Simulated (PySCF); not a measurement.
Match the calculated data to a structure.

All candidates are C3H11ClOSi2.

| technique | computed result |
| --- | --- |
| UV, first state | lowest singlet excitation: 6.65 eV (186 nm, f = 0.019) [TDDFT PBE0/def2-SVPD] |
| UV, strongest line | among the 8 lowest singlet transitions: S5 at 7.41 eV (167 nm, f = 0.089) [TDDFT PBE0/def2-SVPD] |
| Rotational structure | rotational constants A, B, C: 2.035, 0.754, 0.720 GHz [GFN2-xTB] |
| Triplet | lowest triplet excitation (Tamm–Dancoff): 6.01 eV [TDA PBE0/def2-SVPD] |
| 1H NMR | chemical shifts (computed TMS as zero) by class: 5.07 (2 H), 4.38 (2 H), 3.78 (3 H), 3.07 (2 H), 0.10 (2 H) ppm [GIAO PBE0/pcSseg-1] |
| Polarisability | 105.9 au [PBE0/def2-SVPD] |
| 13C NMR | chemical shifts (computed TMS as zero) by class: 54.1 (1 C), 31.3 (1 C), -8.4 (1 C) ppm [GIAO PBE0/pcSseg-1] |
| Dipole | 2.16 D [PBE0/def2-SVPD] |
| NMR, other nuclei | isotropic shieldings of nuclei other than C and H, by class: 334 (1 O), 366 (1 Si), 389 (1 Si), 934 (1 Cl) ppm [GIAO PBE0/pcSseg-1] |

Gas-phase values; electronic properties from PySCF, density fitting. Levels stand in brackets. One conformer (not necessarily the lowest) at the GFN2-xTB geometry, without solvent, vibrations or thermal averaging. NMR values are class means; diastereotopic atoms form classes of their own.

Question: Which candidate is it?
A. `COC[SiH2][SiH2]CCl`
B. `CO[Si@H](CCl)[SiH2]C`
C. `CO[Si@H](C)[SiH2]CCl`
D. `C[SiH2]O[Si@@H](C)CCl`
E. `CO[SiH2]C[SiH2]CCl`

Answer: E. It is `CO[SiH2]C[SiH2]CCl`. Numbering: `[CH3:1][O:2][SiH2:3][CH2:4][SiH2:5][CH2:6][Cl:7]`. Its formula, C3H11ClOSi2, gives 0 degrees of unsaturation, so no ring and no π bond. 3 carbons fall into 3 classes; from least to most shielded: methoxy carbon [C1] (54.1 ppm), sp3 C–Cl carbon [C6] (31.3 ppm), sp3 carbon bound to silicon [C4] (-8.4 ppm). Hydrogen classes from least to most shielded: 2 H on an oxygen-bound silicon, Si3 (5.07 ppm), 2 H on an SiH2 silicon, Si5 (4.38 ppm), 3 H on a methoxy carbon, C1 (3.78 ppm), 2 H on an sp3 C–Cl carbon, C6 (3.07 ppm), 2 H on an sp3 carbon bound to silicon, C4 (0.10 ppm). The other shieldings belong to: 334 ppm, silyl ether oxygen [O2]; 366 ppm, oxygen-bound silicon [Si3]; 389 ppm, SiH2 silicon [Si5]; 934 ppm, alkyl chlorine [Cl7]. The optimised geometry has point group C1 and is an asymmetric top.

The others, at the same levels:
- `COC[SiH2][SiH2]CCl` fails: its computed 13C shifts are 65.0 (1 C), 62.6 (1 C), 31.9 (1 C) ppm, 1H shifts are 4.25 (2 H), 4.17 (2 H), 3.47 (3 H), 3.29 (2 H), 2.91 (2 H) ppm and rotational constant A is 3.117 GHz (against 2.035 GHz).
- `CO[Si@H](C)[SiH2]CCl` fails: its computed 13C shifts are 54.2 (1 C), 28.9 (1 C), -1.6 (1 C) ppm, 1H shifts are 5.71 (1 H), 4.11 (1 H), 3.73 (3 H), 3.65 (1 H), 3.21 (1 H), 3.13 (1 H), 0.31 (3 H) ppm and lowest singlet excitation is 6.48 eV (191 nm, f = 0.015) (against 6.65 eV).
- `C[SiH2]O[Si@@H](C)CCl` fails: its computed 13C shifts are 35.3 (1 C), 0.6 (1 C), 0.0 (1 C) ppm, 1H shifts are 5.36 (1 H), 5.19 (1 H), 5.05 (1 H), 2.82 (1 H), 2.73 (1 H), 0.40 (3 H), 0.14 (3 H) ppm and rotational constant A is 1.377 GHz (against 2.035 GHz).
- `CO[Si@H](CCl)[SiH2]C` fails: its computed 13C shifts are 54.3 (1 C), 37.8 (1 C), -8.1 (1 C) ppm, 1H shifts are 5.37 (1 H), 3.97 (1 H), 3.79 (3 H), 3.76 (1 H), 3.36 (1 H), 2.78 (1 H), 0.50 (3 H) ppm and lowest singlet excitation is 6.05 eV (205 nm, f = 0.013) (against 6.65 eV).

Each candidate is one conformer, not necessarily the lowest. The conformers computed, where there is a choice (atom-mapped SMILES and torsion angles):
- `[CH3:1][O:2][SiH2:3][CH2:4][SiH2:5][CH2:6][Cl:7]`: C1–O2–Si3–C4 177°, O2–Si3–C4–Si5 40°, Si3–C4–Si5–C6 49°, C4–Si5–C6–Cl7 57°
- `[CH3:1][O:2][CH2:3][SiH2:4][SiH2:5][CH2:6][Cl:7]`: C1–O2–C3–Si4 -173°, O2–C3–Si4–Si5 31°, C3–Si4–Si5–C6 163°, Si4–Si5–C6–Cl7 55°
- `[CH3:1][O:2][Si@H:3]([CH3:4])[SiH2:5][CH2:6][Cl:7]`: C1–O2–Si3–C4 -56°, O2–Si3–Si5–C6 -69°, Si3–Si5–C6–Cl7 -57°
- `[CH3:1][SiH2:2][O:3][Si@@H:4]([CH3:5])[CH2:6][Cl:7]`: C1–Si2–O3–Si4 57°, Si2–O3–Si4–C5 -142°, O3–Si4–C6–Cl7 58°
- `[CH3:1][O:2][Si@H:3]([CH2:4][Cl:5])[SiH2:6][CH3:7]`: C1–O2–Si3–C4 175°, O2–Si3–C4–Cl5 -80°, O2–Si3–Si6–C7 36°

Time and hardware: 10 timed runs behind this (inputs of 18 atoms) needed 36 s to 2.4 min of wall time each (median 88 s), on one thread of various Arm Neoverse and Intel Xeon processors (where recorded). For example: PBE0/pcSseg-1 NMR shielding (5 runs), 36 s to 1.8 min each; TDDFT PBE0/def2-SVPD (3 runs), 68 s to 2 min each. The times give a sense of scale, and aren't a controlled comparison. Some hosts were shared with other jobs.
